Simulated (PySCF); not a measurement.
The multiplicity was assumed; other spin states weren't computed. def2 core potentials replace the inner electrons of In. The geometry has D3h symmetry (within 0.05 Å) and had no frequency check at the DFT level, so a distortion to lower symmetry isn't ruled out.

Delta-SCF ions had no search for a lower state. Excitations are Tamm–Dancoff values on a coarser integration grid. The basis has no diffuse functions, so Rydberg states are missing or too high.

Cartesian coordinates (Å):
```xyz
18

In     2.0280    -0.0040     2.4438
P      1.4165     2.4396     2.6598
In    -1.0059     1.7476     2.4515
P     -2.8164    -0.0031     2.6658
In    -1.0063    -1.7542     2.4475
P      1.4160    -2.4479     2.6524
P      2.8039     0.0010    -0.0052
In     1.2079     2.0909     0.0006
P     -1.4021     2.4259     0.0056
In    -2.4174     0.0004     0.0044
P     -1.4045    -2.4252    -0.0004
In     1.2064    -2.0903    -0.0047
In     2.0194     0.0028    -2.4520
P      1.4066     2.4468    -2.6581
In    -1.0152     1.7542    -2.4441
P     -2.8265     0.0039    -2.6555
In    -1.0161    -1.7479    -2.4482
P      1.4058    -2.4406    -2.6633
```
Charge 0, spin multiplicity 1.

Task: What is the computed dipole moment, HOMO, LUMO, S1 excitation (TDA) and vertical ionisation energy (Delta-SCF) (PySCF with CAM-B3LYP-D3(BJ)/def2-SVP // PBE0-D3(BJ)/def2-SVP)?

Result: 
The dipole moment is 0.01 D and the HOMO is -6.45 eV. The LUMO is -2.87 eV. The S1 excitation (TDA) is 1.41 eV. The vertical ionisation energy (Delta-SCF) is 6.75 eV.
